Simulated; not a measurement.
Reactions of C2H6F2Si, SMILES `C[SiH](F)CF`.

Gas-phase electronic energies from the program, PBE0-D4/def2-TZVP geometries. CCSD(T)/CBS is the MP2 limit (def2-TZVPP, def2-QZVPP) plus CCSD(T) − MP2 in def2-TZVPP, frozen cores. This one scheme is used for every species, atoms too. DFT in def2-TZVPP. B3LYP here is the variant with VWN-RPA as its local correlation; programs differ in this. No spin–orbit coupling; open shells (•) take unrestricted orbitals. Spin–orbit coupling would lower the free atoms: a little for C, F, Si. One conformer a species, not always the lowest.

| reaction | PBE-D4 (eV) | ωB97M-V (eV) | B3LYP-D4 (eV) |
| --- | --- | --- | --- |
| `C[SiH](F)CF` + `N[SiH](Cl)Cl` → `C[SiH](F)N[SiH](Cl)Cl` + fluoromethane | -0.90 | -0.97 | -1.00 |
| `C[SiH](F)CF` + H–F → `FC[SiH](F)F` + CH₄ | -1.44 | -1.54 | -1.58 |
| `C[SiH](F)CF` + NH₃ → `N[SiH](F)CF` + CH₄ | -0.68 | -0.73 | -0.76 |
| `C[SiH](F)CF` + H₂O → `C[SiH](O)CF` + H–F | 0.44 | 0.46 | 0.46 |
| `C[SiH](F)CF` → 2 C• + 2 F• + 6 H• + Si• | 43.60 | 43.15 | 42.95 |
| `C[SiH](F)CF` + H₂ → `FC[SiH2]F` + CH₄ | -0.12 | -0.13 | -0.17 |
| `C[SiH](F)CF` + `[SiH3]Cl` → `C[SiH](F)[SiH2]Cl` + fluoromethane | -0.19 | 0.00 | -0.10 |
| `C[SiH](F)CF` + H₂ → `C[SiH2]CF` + H–F | 1.18 | 1.29 | 1.28 |
| `C[SiH](F)CF` + BH₃ → `BC[SiH](C)F` + H–F | -1.51 | -1.45 | -1.38 |
| `C[SiH](F)CF` + HCl → `C[SiH](Cl)CF` + H–F | 0.28 | 0.37 | 0.38 |

(1) Give the CCSD(T)/CBS values in the same order. (Best estimate.)

Largest T1 diagnostic: 0.012, for Si•.

Results:

(1) The calculation gave: -1.01, -1.52, -0.72, 0.45, 43.11, -0.14, -0.07, 1.24, -1.54, 0.33 eV.

Wall times of runs on species here (2 to 13 atoms): PBE-D4/def2-TZVPP single point (20 runs), 0.1 to 12 s each on 2 to 4 threads, plus one NVIDIA H100 GPU for one of the runs; MP2/def2-QZVPP single point (11 runs), 9 to 41 s each on 2 to 4 threads, plus one NVIDIA H100 GPU for one of the runs. They ran on various AMD EPYC, Arm Neoverse and Intel Xeon processors (where recorded). Some hosts and some GPUs were shared with other jobs. The program was a development build.
